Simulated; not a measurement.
The numbers below are computed, except where a source is named.
Po XLVI, 39 electrons, occupied as [Kr] 4d3.

Level of theory: non-relativistic Kohn-Sham, LDA (Slater exchange, Perdew-Wang correlation), spin-unpolarised, spherical densities, point nucleus; relativity is left out, which matters for an element this heavy (a radial shooting solver on a logarithmic mesh with Libxc functionals).

Energy parts (hartree):
| part | energy |
|---|---|
| total | -19306.8258 |
| kinetic | 19303.0926 |
| electron-nucleus | -42483.0802 |
| Hartree | 4151.8664 |
| exchange-correlation | -278.7046 |

Orbitals (lengths in bohr, moments of r in powers of bohr; <r^-3> diverges for s and p1/2; r(max) is where P^2 peaks; r(90%) holds 90 % of the orbital's charge):
| orbital | occ. | eigenvalue (hartree) | <r^-3> | <r^4> | r(max) | r(90%) |
|---|---|---|---|---|---|---|
| 1s | 2 | -3130.746 | - | 4.743e-07 | 0.01196 | 0.0320 |
| 2s | 2 | -596.9998 | - | 0.00007512 | 0.06490 | 0.116 |
| 2p | 6 | -578.5931 | 21160 | 0.00004681 | 0.05027 | 0.103 |
| 3s | 2 | -201.5242 | - | 0.002338 | 0.1754 | 0.272 |
| 3p | 6 | -192.9445 | 4832 | 0.002034 | 0.1646 | 0.264 |
| 3d | 10 | -177.1262 | 867.0 | 0.001306 | 0.1286 | 0.237 |
| 4s | 2 | -94.79879 | - | 0.03235 | 0.3652 | 0.521 |
| 4p | 6 | -90.95014 | 1570 | 0.03178 | 0.3599 | 0.520 |
| 4d | 3 | -84.09694 | 271.5 | 0.02912 | 0.3421 | 0.511 |

The highest occupied level is 4d at -2288.4 eV. The density falls to 0.001 e/bohr^3 at r = 0.96 bohr. Summed over all electrons, <r^2> = 2.256 bohr^2, which gives a Langevin (diamagnetic) susceptibility term of -1.79 x 10^-6 cm^3/mol. The electron density at the nucleus is 4.263e+05 e/bohr^3. For comparison, the ionisation energy in NIST's Atomic Spectra Database is 2345 eV (theoretical). In exact Kohn-Sham theory the highest level is minus the ionisation energy; the functional's error, spin-orbit coupling or QED terms that a run lacks, the filling of open shells and the uncertainty of a tabulated value can all part the two. Virial ratio -V/T = 2.00019.

Beside tabulated values, note that spin-unpolarised runs miss the spin-polarisation part of the exchange energy of open shells.

Timing: the run behind this took 0.07 s of wall time on one thread (processor not recorded).
